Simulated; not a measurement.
Reactions of CH$_{9}$NOSi$_{2}$, SMILES `C[SiH2]N[SiH2]O`.

Computed with an electronic-structure code on PBE0-D4/def2-TZVP structures; ΔE is electronic, products minus reactants. CCSD(T)/CBS adds triple-zeta CCSD(T) − MP2 to the extrapolated MP2 energy (def2 sets, frozen cores). This one scheme is used for every species. Functionals use def2-TZVPP. Triplets are unrestricted, without spin–orbit coupling. For As, Ge outer-core shells are correlated without core-valence functions, which leaves a few kJ/mol of doubt a bond. Scalar relativity is left out up to krypton. One conformer a species, not always the lowest.

| reaction | PBE-D4 (kcal/mol) | B2PLYP (kcal/mol) | CCSD(T)/CBS(def2) (kcal/mol) |
| --- | --- | --- | --- |
| `C[SiH2]N[SiH2]O` → `C[SiH2][SiH](N)O` | 11.5 | 17.1 | 16.8 |
| `C[SiH2]N[SiH2]O` + `C=CCN[SiH3]` → `C=C[SiH2]N[SiH2]O` + `CCN[SiH3]` | 3.1 | 3.0 | 2.4 |
| `C[SiH2]N[SiH2]O` + `CC[AsH]N` → `N[SiH2]N[SiH2]O` + `CC[AsH]C` | -13.3 | -14.9 | -15.3 |
| `C[SiH2]N[SiH2]O` → `[CH2]` (triplet) + `O[SiH2]N[SiH3]` | 116.9 | 112.8 | 115.3 |
| `C[SiH2]N[SiH2]O` + SiH₄ → `O[SiH2]N[SiH2][SiH3]` + CH₄ | -3.2 | 1.0 | 0.1 |
| `C[SiH2]N[SiH2]O` + CH₃OH → `CO[SiH2]N[SiH2]O` + CH₄ | -24.6 | -26.9 | -26.6 |
| `C[SiH2]N[SiH2]O` → `CN([SiH3])[SiH2]O` | 20.7 | 21.5 | 21.5 |
| `C[SiH2]N[SiH2]O` → `NC([SiH3])[SiH2]O` | 48.5 | 54.2 | 53.5 |
| `C[SiH2]N[SiH2]O` + `O[B](F)[GeH3]` → `O[SiH2]B(O)F` + `C[SiH2][NH][GeH3]` | 19.9 | 20.1 | 20.8 |
| `C[SiH2]N[SiH2]O` + `O[SiH](F)[NH][GeH3]` → `C[N]([GeH3])[SiH](O)F` + `O[SiH2]N[SiH3]` | 20.1 | 20.7 | 20.7 |

Largest T1 diagnostic: 0.013, for `O[SiH2]B(O)F`.

Wall-clock times of runs on species here (3 to 15 atoms): PBE-D4/def2-TZVPP single point (22 runs), 0.3 to 11 s each on 2 to 4 threads, plus one NVIDIA H100 GPU for 6 of the runs; PBE0-D4/def2-TZVP vibrational analysis (11 runs), 1.7 s to 5 min each on 2 to 4 threads, plus one NVIDIA H100 GPU for one of the runs. They ran on various AMD EPYC, Arm Neoverse and Intel Xeon processors (where recorded). Some hosts and some GPUs were shared, and the program was a development build.
